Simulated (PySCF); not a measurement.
# Relativistic terms along the 2-electron series

Hartree-Fock calculated with PySCF 2.14 for the closed shells 1s1/2, each ion in its own even-tempered s, p basis with a Gaussian nucleus. DC is four-component Dirac-Coulomb; Gaunt and Breit enter at first order (for levels, after relaxing the spinors in their mean field); X2C-1e keeps the bare 1/r₁₂; QED is absent.

| ion | E(DC) (hartree) | DC − non-relativistic (hartree) | X2C-1e − DC (hartree) | Gaunt (hartree) | Breit (hartree) |
| --- | --- | --- | --- | --- | --- |
| Be²⁺ | -13.614 | -0.002702 | 0.0003329 | 0.0006662 | 0.0006662 |
| S¹⁴⁺ | -246.938 | -0.8291 | 0.02560 | 0.05157 | 0.05157 |
| Sr³⁶⁺ | -1448.504 | -28.17 | 0.3570 | 0.7293 | 0.7293 |
| Sn⁴⁸⁺ | -2556.294 | -87.51 | 0.8335 | 1.702 | 1.702 |
| Pm⁵⁹⁺ | -3884.509 | -201.7 | 1.568 | 3.171 | 3.171 |
| Hf⁷⁰⁺ | -5549.585 | -410.9 | 2.716 | 5.378 | 5.378 |
| Bi⁸¹⁺ | -7606.301 | -769.8 | 4.484 | 8.559 | 8.559 |
| Es⁹⁷⁺ | -11479.720 | -1742 | 8.975 | 15.63 | 15.63 |

Q: Estimate the missing row, Co²⁵⁺.

A: The calculation gives E(DC) (hartree) -719.199; DC − non-relativistic (hartree) -6.971; X2C-1e − DC (hartree) 0.1260; Gaunt (hartree) 0.2559; Breit (hartree) 0.2559.

Q: With what power of Z does each term grow between Z = 16 and Z = 99?

A: DC − non-relativistic: 4.20; X2C-1e − DC: 3.22; Gaunt: 3.14; Breit: 3.14. One-electron relativistic terms scale as Z⁴α² at low Z and faster as Zα grows; two-electron ones (picture change, Gaunt, Breit) as Z³α².

Run times: 9 timed runs behind this took 23 to 77 s of wall time each (median 41 s), on one thread of various AMD EPYC, Arm Neoverse and Intel Xeon processors. The hosts were shared with other jobs.
